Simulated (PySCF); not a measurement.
Someone meant to run PySCF with CASSCF(3,5)/6-31G* on C$_{2}$H$_{3}$N, charge -1, doublet, geometry from GFN2-xTB (a state made from the parent by changing its charge; the spin is typed, not shown lowest) (a gas-phase anion, which may not be bound at this level).

Here is a job for PySCF.
```python
from pyscf import gto, scf, mcscf
import numpy

mol = gto.Mole()
mol.atom = '''
    C    -1.14770248    0.01610211    0.00827962
    C     0.34697695   -0.39834008    0.10833190
    N     1.34763062    0.28448326   -0.09518231
    H    -1.65597133   -0.62478807   -0.72557629
    H    -1.63693707   -0.14461430    0.97907400
    H    -1.33615273    1.07144737   -0.28689065
'''
mol.basis = '6-31g*'
mol.charge = -1
mol.spin = 1
mol.verbose = 4
mol.build()

mf = scf.ROHF(mol)
mf.kernel()
mc = mcscf.CASSCF(mf, 5, 4)
mc.fix_spin_(ss=0.75)
mc.kernel()
occ = numpy.linalg.eigvalsh(mc.fcisolver.make_rdm1(mc.ci, mc.ncas, mc.nelecas))[::-1]
ss = mc.fcisolver.spin_square(mc.ci, mc.ncas, mc.nelecas)[0]
print('natural occupations', occ.round(4), ' <S^2>', round(ss, 4))
```

What the program printed (banner, timings and long lists left out):

```
diis_damp = 0
SCF conv_tol = 1e-09
SCF conv_tol_grad = None
SCF max_cycles = 50
direct_scf = True
direct_scf_tol = 1e-13
num. doubly occ = 11  num. singly occ = 1
Set gradient conv threshold to 3.16228e-05
init E= -131.886574465746
  HOMO = -0.028754419124231  LUMO = 0.090508864730404  gap/eV = 3.24532
cycle= 1 E= -131.73149821888  delta_E= 0.155  |g|= 0.465  |ddm|=  1.9
  HOMO = 0.27560682092772  LUMO = 0.412765525924263  gap/eV = 3.73228
cycle= 2 E= -131.758422813565  delta_E= -0.0269  |g|= 0.434  |ddm|= 1.11
  HOMO = 0.235381485546794  LUMO = 0.440474938615122  gap/eV = 5.58088
cycle= 3 E= -131.8063531975  delta_E= -0.0479  |g|= 0.058  |ddm|= 0.79
  HOMO = 0.22242561629802  LUMO = 0.442694665290249  gap/eV = 5.99383
cycle= 4 E= -131.808296173466  delta_E= -0.00194  |g|= 0.0241  |ddm|= 0.172
  HOMO = 0.229039033833644  LUMO = 0.442752036250631  gap/eV = 5.81543
cycle= 5 E= -131.808590771847  delta_E= -0.000295  |g|= 0.00903  |ddm|= 0.0436
  HOMO = 0.228075829991187  LUMO = 0.44277822216825  gap/eV = 5.84235
cycle= 6 E= -131.808691181375  delta_E= -0.0001  |g|= 0.00579  |ddm|= 0.0393
  HOMO = 0.228083715751943  LUMO = 0.442765907414543  gap/eV = 5.84180
cycle= 7 E= -131.808738262721  delta_E= -4.71e-05  |g|= 0.00369  |ddm|= 0.0213
  HOMO = 0.22815174214962  LUMO = 0.442960686197389  gap/eV = 5.84525
cycle= 8 E= -131.808768671897  delta_E= -3.04e-05  |g|= 0.00257  |ddm|= 0.0146
  HOMO = 0.228145725537069  LUMO = 0.442929802749365  gap/eV = 5.84457
cycle= 9 E= -131.808800527673  delta_E= -3.19e-05  |g|= 0.001  |ddm|= 0.0232
  HOMO = 0.228073291713478  LUMO = 0.442955520057263  gap/eV = 5.84724
cycle= 10 E= -131.808807337871  delta_E= -6.81e-06  |g|= 0.000166  |ddm|= 0.0141
  HOMO = 0.228038321543917  LUMO = 0.442938067876808  gap/eV = 5.84772
cycle= 11 E= -131.808807418112  delta_E= -8.02e-08  |g|= 3.61e-05  |ddm|= 0.00138
  HOMO = 0.228049724390354  LUMO = 0.442937720357416  gap/eV = 5.84740
cycle= 12 E= -131.808807421235  delta_E= -3.12e-09  |g|= 9.66e-06  |ddm|= 0.000306
  HOMO = 0.228049445987188  LUMO = 0.442937954286541  gap/eV = 5.84741
cycle= 13 E= -131.808807421367  delta_E= -1.32e-10  |g|= 2.9e-06  |ddm|= 7.98e-05
  HOMO = 0.228048833950556  LUMO = 0.442937851110083  gap/eV = 5.84743
Extra cycle  E= -131.808807421373  delta_E= -6.14e-12  |g|= 1.4e-06  |ddm|= 6.35e-06
converged SCF energy = -131.808807421373
Traceback (most recent call last):
  File "input.py", line 23, in <module>
  File "site-packages/pyscf/mcscf/mc1step.py", line 870, in kernel
  File "site-packages/pyscf/mcscf/casci.py", line 875, in check_sanity
  File "site-packages/pyscf/mcscf/casci.py", line 825, in ncore
AssertionError
```

Find the mistake and give the fix.

The active electrons leave an odd number for the core. The run stops with an error: `AssertionError`. Mend: 3 active electrons.
```diff
 mf.kernel()
-mc = mcscf.CASSCF(mf, 5, 4)
+mc = mcscf.CASSCF(mf, 5, 3)
 mc.fix_spin_(ss=0.75)
```
The mended run converges to -131.84459 Eh.
